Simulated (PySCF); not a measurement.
## Peak assignment

Cartesian coordinates in Å; atom numbers follow the order of the lines, from 1:
```xyz
17

N     4.3821    0.7041    1.4084
C     3.5616    0.5560    0.6282
C     2.5118    0.3663   -0.3533
O     1.2611    0.4594    0.2579
Si   -0.2026    0.4280   -0.4497
C    -1.1731   -1.2089   -0.5892
C    -2.3122   -0.5892    0.2460
C    -1.5876    0.6412    0.8246
H     2.6461   -0.6206   -0.8183
H     2.6187    1.1341   -1.1324
H    -0.2093    1.2584   -1.6577
H    -1.4913   -1.5709   -1.5635
H    -0.7119   -2.0440   -0.0631
H    -3.1309   -0.2769   -0.4002
H    -2.7143   -1.2596    1.0038
H    -2.1783    1.5515    0.7943
H    -1.2769    0.4831    1.8544
```

[PySCF 2.14.0 with density-fitted response routines: geometry: GFN2-xTB; GIAO PBE0/pcSseg-1 shieldings; one conformer; non-relativistic Hamiltonian; no solvent model; fast rotation and ring inversion assumed for equivalent nuclei]

Referencing at the same level of theory: ¹³C (σref 186.93), ¹H (σref 31.72) vs TMS.

(1) Assign these signals to the numbered atoms. ¹³C{¹H} NMR (computed): δ 120.8 (C), 51.5 (CH2), 22.9 (CH2), 15.1 (CH2).

(2) Assign these signals to the numbered atoms. ¹H NMR (500 MHz, computed): δ 5.48 (m, 1H), 4.47 (s, 2H), 2.03 (m, 1H), 1.90 (m, 2H), 1.75 (m, 1H), 1.54 (m, 2H).

Results:

(1) 
```tsv
δ (ppm)	atoms	environment	reason
120.8	C2	nitrile carbon	this is the usual window of a C≡N carbon, which has no attached hydrogen
51.5	C3	sp3 CH2 bonded to O, α to a nitrile	pulled downfield by the heteroatom
22.9	C6/C8	sp3 CH2 bonded to Si	–
15.1	C7	sp3 CH2 in a ring	aliphatic region, no heteroatom directly attached
```

(2) 
| δ (ppm) | atoms | environment | reason |
| --- | --- | --- | --- |
| 5.48 | H11 | hydrogen on a silicon bonded to 2 C, O, in a 4-membered ring | – |
| 4.47 | H9/H10 | hydrogen on an sp3 CH2 bonded to O, α to a nitrile | its carbon carries O, hence the downfield position |
| 2.03 | H15 | hydrogen on an sp3 CH2 in a ring | – |
| 1.90 | H13/H17 | hydrogen on an sp3 CH2 bonded to Si | – |
| 1.75 | H14 | hydrogen on an sp3 CH2 in a ring | – |
| 1.54 | H12/H16 | hydrogen on an sp3 CH2 bonded to Si | – |

Shifts are as computed. Against solution values, carbons near 30 ppm lie about +3 ppm off and those near 130 ppm about +5 ppm. Of 1211 compounds with measured shifts, 218 miss one by over three times the rms of a fit or turn the order of signals round; such compounds aren't used in these exercises. Multiplicities follow the n + 1 count of equivalent neighbours, as no J values were calculated; m marks all less simple cases, F and P coupling included.

The PBE0/pcSseg-1 NMR shielding run behind this (17 atoms in its input) took 60 s of wall time on one thread of Arm Neoverse N1, with a peak memory of 0.83 GiB. The host was shared with other jobs, which can slow a run.
